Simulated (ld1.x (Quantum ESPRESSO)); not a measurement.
# Building the PAW potential for Er (LDA (PZ), scalar-relativistic).

Input for ld1.x (Quantum ESPRESSO) 7.5:

```
&input
   title='Er', zed=68., rel=1, dft='PZ', iswitch=3,
   config='[Xe] 4f11 5d1 6s2 6p0',
   nld=3, rlderiv=3.95, eminld=-2.0, emaxld=5.0, deld=0.02
 /
 &inputp
   pseudotype=3, lpaw=.true., tm=.true., lloc=-1, rcloc=3.00,
   nlcc=.false.,
   which_augfun='BESSEL', rmatch_augfun=2.40,
   file_pseudopw='Er.UPF', file_wfcaegen='ae.wfc', file_wfcncgen='nc.wfc', file_beta='beta', file_chi='chi', file_wfcusgen='us.wfc'
 /
6
6S  1  0   2.00   0.00  3.30  3.65  0.0
6S  1  0   0.00   0.90  3.30  3.65  0.0
6P  2  1   0.00   0.00  3.10  3.45  0.0
6P  2  1   0.00   1.75  3.10  3.45  0.0
5D  3  2   1.00   0.00  2.50  3.25  0.0
5D  3  2   0.00   4.20  2.50  3.25  0.0
 &test
   configts(1)='5d1 6s2 6p0'
 /
```

Command:

```bash
ld1.x < Er.in > Er.out
```

Output (shortened: banner, matrices, multipoles, cross overlaps and the repeated all-electron block are left out):

```
[... start of the log left out ...]
     s(4F/4F) =  1.000000  <r> =   0.7763  <r2> =    0.7999  r(max) =   0.5056
     s(5D/5D) =  1.000000  <r> =   2.8356  <r2> =   10.1209  r(max) =   1.9022
     s(6S/6S) =  1.000000  <r> =   3.7489  <r2> =   16.0183  r(max) =   3.1361
     s(6P/6P) =  1.000000  <r> =   5.3917  <r2> =   33.6253  r(max) =   4.3951

     ------------------------ End of All-electron run ------------------------

     --------------------- Generating PAW atomic setup --------------------

      Generating local potential from pseudized AE potential:
      Matching radius rcloc =   3.0000

      Local pseudo, rcloc= 3.021 Estimated cut-off energy=     2.67 Ry

      Computing core charge for PAW:

       r > 2.29 : true rho core
       r < 2.29 : rho core = a sin(br)/r    a=   1.57  b=   1.19

      Integrated core pseudo-charge :   3.80
      Wfc-us  6S rcutus= 3.690  Estimated cut-off energy=     3.45 Ry
      Wfc-us  6S rcutus= 3.690  Estimated cut-off energy=     6.75 Ry
      Wfc-us  6P rcutus= 3.423  Estimated cut-off energy=     6.05 Ry
      Wfc-us  6P rcutus= 3.423  Estimated cut-off energy=     9.83 Ry
      Wfc-us  5D rcutus= 3.256  Estimated cut-off energy=    10.86 Ry
      Wfc-us  5D rcutus= 3.256  Estimated cut-off energy=    15.39 Ry

     Required augmentation: BESSEL   radius:    2.400000
     Suggested rho cutoff for augmentation:  17.06 Ry

 %%%%%%%%%%%%%%%%%%%%%%%%%%%%%%%%%%%%%%%%%%%%%%%%%%%%%%%%%%%%%%%%%%%%%%%%%%%%%%
     Error in routine new_paw_hamiltonian (1):
     negative rho
 %%%%%%%%%%%%%%%%%%%%%%%%%%%%%%%%%%%%%%%%%%%%%%%%%%%%%%%%%%%%%%%%%%%%%%%%%%%%%%

     stopping ...
```

The run stopped because the spherical valence density built from the smooth waves and the augmentation charge turned negative at some radius.

The run took about 0.14 s on one core of a shared server CPU.
